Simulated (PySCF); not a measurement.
Ligand exchange on a metal centre used in film growth or etching (Ti CH3-SH). Gas-phase values, no solvent. One relaxed conformer stands for each flexible species; it need not be the lowest.

The charge on the central atom (Mulliken) from two functionals at the same geometries (BP86-D3(BJ)/def2-SVP), both in PySCF: PBE-D3(BJ)/def2-TZVP and TPSSh-D3(BJ)/def2-TZVP. 

```
species                                     PBE-D3(BJ)/def2-TZVP (e)  TPSSh-D3(BJ)/def2-TZVP (e)
------------------------------------------  ------------------------  --------------------------
0 of 4 CH3 replaced by SH ([Ti(CH3)4])                          1.18                        1.19
1 of 4 CH3 replaced by SH ([Ti(CH3)3(SH)])                      0.99                        1.01
2 of 4 CH3 replaced by SH                                       0.88                        0.91
4 of 4 CH3 replaced by SH ([Ti(SH)4])                           0.63                        0.70
```

Over these rows, drawn at random from the members with no instability flagged (it was tested for open shells, ions and some series alone), PBE minus TPSSh-D3(BJ): mean -0.03 e, from -0.07 e to 0.00 e.
